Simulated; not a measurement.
The aim was a calculation of F$_{6}$Nb (SMILES [F][Nb-]([F])([F])([F])([F])[F]), charge -1, singlet, at a GFN2-xTB geometry (such geometries of metal compounds can be far from the true shape) (all electrons, no relativity) (a gas-phase anion, which may not be bound at this level) with B3LYP/3-21G.

Here is a job for the program.
Input:
```yaml
crystal:
  periodic: [false, false, false]
  atoms:
    - {symbol: Nb, position_ang: [0.00000000, 0.00000000, -0.00000000]}
    - {symbol: F, position_ang: [1.11527446, -0.47737769, -1.40718583]}
    - {symbol: F, position_ang: [-1.11527446, 0.47737769, 1.40718583]}
    - {symbol: F, position_ang: [-1.17152260, 0.79987238, -1.19984896]}
    - {symbol: F, position_ang: [-0.91410953, -1.60754884, -0.17913416]}
    - {symbol: F, position_ang: [0.91410953, 1.60754884, 0.17913416]}
    - {symbol: F, position_ang: [1.17152260, -0.79987238, 1.19984896]}
basis:
  gaussian:
  orbitals: 3-21G.json
hamiltonian:
  xc: b3lyp
total_charge: -1
```
The basis file holds 3-21G in the JSON format of the Basis Set Exchange.

What the program printed (banner, timings and long lists left out):

```
Error: YAML parse error: error: line 12 column 11: `gaussian:` is empty; name the basis at `orbitals`, or remove the key
  --> <input>:12:11
   |
10 |     - {symbol: F, position_ang: [1.17152260, -0.79987238, 1.19984896]}
11 | basis:
12 |   gaussian:
   |           ^ `gaussian:` is empty; name the basis at `orbitals`, or remove the key
13 |   orbitals: 3-21G.json
14 | hamiltonian:
   |
```

Problem. Diagnose this run.

Solution. The block under gaussian lost its indent. The program stops before any SCF cycle: `Error: YAML parse error: error: line 12 column 11: 'gaussian:' is empty; name the basis at 'orbitals', or remove the key`. Mend: indent orbitals under gaussian.
Input:
```diff
   gaussian:
-  orbitals: 3-21G.json
+    orbitals: 3-21G.json
 hamiltonian:
```
The mended run converges to -4334.30321 Eh.
